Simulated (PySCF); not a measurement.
Geometry (Å), X unknown:
```csv
atom,x,y,z
X1,0.02,-0.02,0.00
C2,0.01,-0.03,2.11
H3,-0.46,0.89,2.51
H4,1.03,-0.10,2.52
H5,-0.57,-0.89,2.49
C6,0.03,0.02,-2.12
H7,-1.00,0.00,-2.51
H8,0.56,-0.86,-2.53
H9,0.52,0.92,-2.50
```

Total charge 0, multiplicity 1, PBE0-D3(BJ)/def2-SVP geometry.

GIAO shieldings of the other atoms, PBE0, x2c-TZVPall-2c with free s on X and pcSseg-1 elsewhere, two-component X2C with screened spin–orbit coupling, gas phase (PySCF).

```json
{"atoms": "C2/C6", "spin-free (ppm)": "195.2", "with spin–orbit (ppm)": "187.3"}
{"atoms": "H3/H4/H5/H7/H8/H9", "spin-free (ppm)": "31.57", "with spin–orbit (ppm)": "31.51"}
```

The difference holds spin–orbit coupling.

Problem. What is X, and roughly what is its own shielding with spin–orbit coupling?

Solution. X is cadmium (Cd); σ = 3787 ppm at X1. The compound is SMILES [CH3][Cd][CH3], C2H6Cd.

Time and hardware: of two timed runs behind this (inputs of 9 atoms), the shorter took 21 s of wall time and the longer 56 s, on one thread of Intel Xeon Platinum 8488C. The hosts were shared, so the times are rough.
